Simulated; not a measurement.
Start from `CCB(Cl)Br` and change one atom or group to get `CCB(O)Br`.

PBE0-D4/def2-TZVP geometries, multiplicity 1. Each molecule was computed in one conformer, which needn't be the lowest.

Scalar relativity is left out up to krypton. Spin–orbit coupling is left out; it splits and shifts lone-pair levels of the heavy atoms by tenths of an eV.

```csv
property,`CCB(Cl)Br`
size of the dipole moment (B3LYP/def2-TZVPP) / D,1.49
HOMO–LUMO gap (PBE0/def2-TZVPP) / eV,6.99
zero-point energy (PBE0-D4/def2-TZVP) / kJ/mol,187.3
size of the dipole moment (PBE/def2-TZVPP) / D,1.44
LUMO energy (B3LYP/def2-TZVPP) / eV,-1.51
"ideal-gas entropy at 298 K and 1 bar (rigid rotor, harmonic PBE0-D4/def2-TZVP) / J/(mol·K)",357
```

(1) What does the change do to each property? (Estimate.)

Results:

(1) Computed: 
```json
{"property": "size of the dipole moment (B3LYP/def2-TZVPP) / D", "`CCB(O)Br`": "3.00", "shift": "1.51"}
{"property": "HOMO–LUMO gap (PBE0/def2-TZVPP) / eV", "`CCB(O)Br`": "7.95", "shift": "0.96"}
{"property": "zero-point energy (PBE0-D4/def2-TZVP) / kJ/mol", "`CCB(O)Br`": "224.5", "shift": "37.2"}
{"property": "size of the dipole moment (PBE/def2-TZVPP) / D", "`CCB(O)Br`": "2.90", "shift": "1.46"}
{"property": "LUMO energy (B3LYP/def2-TZVPP) / eV", "`CCB(O)Br`": "-0.33", "shift": "1.18"}
{"property": "ideal-gas entropy at 298 K and 1 bar (rigid rotor, harmonic PBE0-D4/def2-TZVP) / J/(mol·K)", "`CCB(O)Br`": "352", "shift": "-5"}
```

With PBE0 the HOMO rises by 0.28 eV and the LUMO rises by 1.23 eV, so the gap widens by about 0.95 eV. PBE moves the HOMO by 0.27 eV and ωB97M-V by 0.25 eV. The zero-point energy changes by 37.2 kJ/mol with +3 modes. Dipoles are sizes alone; their direction can turn. Modes under 60 cm⁻¹, often nearly free rotors, make the harmonic entropy too high.

B3LYP here is the variant with VWN-RPA as its local correlation; programs differ in this.

Positive LUMOs are unbound, so they and the gaps depend on the basis.

Wall times of runs on species here (10 to 11 atoms): PBE0-D4/def2-TZVPP single point (2 runs), 3 to 4 s each; B97M-V/def2-TZVPP single point (2 runs), 9 to 11 s each; wB97M-V/def2-TZVPP single point (2 runs), 11 to 13 s each; PBE0-D4/def2-TZVP relaxation (2 runs), 33 to 50 s each; PBE0-D4/def2-TZVP vibrational analysis (2 runs), 2.5 to 2.9 min each. They ran on 4 threads of Arm Neoverse V2 (where recorded). Some hosts were shared, and the program was a development build.
